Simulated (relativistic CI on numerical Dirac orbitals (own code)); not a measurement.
Level scheme of Lv²⁸⁺

Computed by Dirac-Coulomb-Breit CI, separate exchange-only KLI orbitals for each configuration, model QED, unscaled Slater integrals (own radial code, finite nucleus).

CI space (outside the closed core [Kr] 4d10 4f14 5p6 5d10): 5s2.5f8.6s2, 5s2.5f10, 5s2.5f9.6s, 5s2.5f7.6s2.7s, 5s.5f9.6s2, 5s.5f10.6s, 5f10.6s2. The list is cut by size and lacks configurations that can hold low levels.

The lowest level is 5s2.5f8.6s2 5G_6, with 32 % of that term; Hund's rules for 5s2.5f8.6s2 give 7F with J = 6, of which the calculation keeps J, while another term leads.

| No. | Configuration | Term | J | E (eV) | % | Next component (%) | Lifetime (s) |
| --- | --- | --- | --- | --- | --- | --- | --- |
| 1 | 5s2.5f8.6s2 | 5G | 6 | 0.0000 | 32 | 22 3H |  |
| 2 | 5s2.5f8.6s2 | 3F | 4 | 0.8434 | 25 | 23 5D | 5.68e+04 |
| 3 | 5s2.5f8.6s2 | 3P | 2 | 3.3744 | 25 | 19 5D | 8.67e+01 |
| 4 | 5s2.5f8.6s2 | 3P | 0 | 6.5709 | 39 | 30 5D | 1.35e+01 |
| 5 | 5s2.5f8.6s2 | 7F | 5 | 6.9352 | 44 | 27 5G | 1.57e-04 |
| 6 | 5s2.5f8.6s2 | 7F | 6 | 7.6339 | 34 | 20 3K | 1.16e-04 |
| 7 | 5s2.5f8.6s2 | 7F | 3 | 7.7991 | 31 | 24 5D | 1.27e-04 |
| 8 | 5s2.5f8.6s2 | 5D | 1 | 9.2557 | 38 | 33 7F | 1.63e-04 |
| 9 | 5s2.5f8.6s2 | 5D | 4 | 9.4633 | 25 | 23 3H | 1.22e-04 |
| 10 | 5s2.5f8.6s2 | 3M | 10 | 10.2780 | 40 | 33 5L |  |
| 11 | 5s2.5f8.6s2 | 3I | 7 | 10.3325 | 26 | 22 3K | 2.81e-04 |
| 12 | 5s2.5f8.6s2 | 3G | 5 | 11.3597 | 18 | 16 3H | 1.73e-04 |
| 13 | 5s2.5f8.6s2 | 3K | 8 | 11.3812 | 33 | 20 5I | 1.27e-01 |
| 14 | 5s2.5f8.6s2 | 3L | 9 | 11.9294 | 28 | 25 5K | 4.25e-02 |
| 15 | 5s2.5f8.6s2 | 3F | 3 | 12.0216 | 19 | 19 3G | 2.30e-04 |
| 16 | 5s2.5f8.6s2 | 3H | 5 | 12.2197 | 23 | 22 3G | 1.39e-04 |
| 17 | 5s2.5f8.6s2 | 3H | 6 | 12.2902 | 29 | 19 3I | 2.91e-03 |
| 18 | 5s2.5f8.6s2 | 3F | 2 | 12.7650 | 38 | 27 5G | 2.64e-04 |
| 19 | 5s2.5f8.6s2 | 3I | 7 | 13.1477 | 30 | 21 3K | 2.41e-03 |
| 20 | 5s2.5f8.6s2 | 5P | 2 | 13.8228 | 21 | 19 3P | 3.21e-04 |
| 21 | 5s2.5f8.6s2 | 5G | 4 | 14.0452 | 22 | 17 3F | 2.43e-04 |
| 22 | 5s2.5f8.6s2 | 5D | 3 | 14.2243 | 29 | 17 3F | 3.28e-04 |
| 23 | 5s2.5f8.6s2 | 5H | 6 | 14.6664 | 23 | 22 3H | 5.85e-04 |
| 24 | 5s2.5f8.6s2 | 3F | 2 | 14.8699 | 22 | 16 3D | 1.42e-04 |
| 25 | 5s2.5f8.6s2 | 3H | 4 | 14.8771 | 34 | 21 1G | 1.90e-03 |
| 26 | 5s2.5f8.6s2 | 3K | 8 | 15.1926 | 34 | 20 5K | 6.68e-03 |
| 27 | 5s2.5f8.6s2 | 7F | 4 | 15.5315 | 36 | 21 5D | 7.12e-05 |
| 28 | 5s2.5f8.6s2 | 3H | 5 | 15.7114 | 25 | 20 3I | 2.99e-04 |
| 29 | 5s2.5f8.6s2 | 3P | 0 | 16.1774 | 40 | 30 5D | 1.12e-04 |
| 30 | 5s2.5f8.6s2 | 5F | 1 | 16.2794 | 28 | 27 3D | 1.41e-04 |

Energies count from the lowest computed level; lifetimes are radiative, by E1, M1, E2, M2 decay to levels of this space only; some are left blank where a channel outside the calculation adds to the decay or the decay crosses a small, uncertain gap.

The mean weight of the leading LS term, summed over parents, in these 30 levels is 30 %, and that of the leading jj configuration (from the same eigenvectors) 83 %, so jj coupling describes them better and the LS labels are nominal.

At this charge transitions that keep the count of f electrons are usually good to a few per cent. Terms inside the open d or f shell come out 10 to 20 % too wide with unscaled integrals. Levels that differ in their count of f electrons can be misplaced by several ten thousand cm⁻¹, since the correlation energy of f electrons is missing or only estimated; rates across such gaps can be off by orders of magnitude.

LS names give the leading component of a level, which can be under half, so a name can repeat, a term be missing and a line seem to break the LS rules.

Cost: the run behind this took 3.3 s (wall time) on one thread (processor not recorded).
